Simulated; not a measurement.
C6H2O6W⁺, that is W(C(OH)H)(CO)5 with one electron fewer. Total charge 1; doublet. Geometry PBE0-D4/def2-SVP, that of the neutral singlet; atoms count from 1.

Cartesian coordinates in Å:
```
W 0.0732 -0.0476 0.4252
C -0.1850 -0.1017 -1.6618
O -0.6216 0.8764 -2.4254
H 0.0421 -1.0021 -2.2737
H -0.6612 0.6245 -3.3603
C 0.3396 -0.0336 2.4966
O 0.4832 -0.0199 3.6317
C -1.8004 0.8103 0.6340
O -2.8328 1.2921 0.7318
C 1.9474 -0.8832 0.1801
O 2.9823 -1.3511 0.0348
C 0.8382 1.8708 0.2818
O 1.2509 2.9336 0.1912
C -0.7122 -1.9543 0.5317
O -1.1437 -3.0140 0.5824
```

In the def2 sets W takes a core potential; there is no spin–orbit coupling.

(1) Estimate the Mulliken populations from the PBE0/def2-TZVP orbitals of the program.

(2) Where does the spin sit?

(3) And the Mayer bond orders between heavy atoms (over 0.3)?

## Answers

(1) 
```csv
atom,charge (e),spin (α − β),d electrons
W1,0.49,0.92,4.45
C2,-0.20,-0.06,–
O3,-0.23,0.00,–
H4,0.18,0.02,–
H5,0.37,0.00,–
C6,-0.01,-0.02,–
O7,0.02,0.09,–
C8,0.10,-0.03,–
O9,0.00,0.03,–
C10,0.09,-0.02,–
O11,0.00,0.03,–
C12,0.10,-0.03,–
O13,0.01,0.04,–
C14,0.08,-0.03,–
O15,0.00,0.04,–
```
Mulliken values depend strongly on the basis.

(2) Summed by element: W 0.92, C -0.19, O 0.25, H 0.02, of 1 unpaired in all. Largest on single atoms: W1 0.92, O7 0.09, C2 -0.06.

(3) W1–C2 1.03 (2.10 Å); W1–C6 0.77 (2.09 Å); W1–C8 0.85 (2.07 Å); W1–C10 0.88 (2.07 Å); W1–C12 0.85 (2.07 Å); W1–C14 0.87 (2.06 Å); C2–O3 1.43 (1.32 Å); C6–O7 2.41 (1.14 Å); C8–O9 2.40 (1.14 Å); C10–O11 2.39 (1.15 Å); C12–O13 2.40 (1.14 Å); C14–O15 2.39 (1.15 Å).
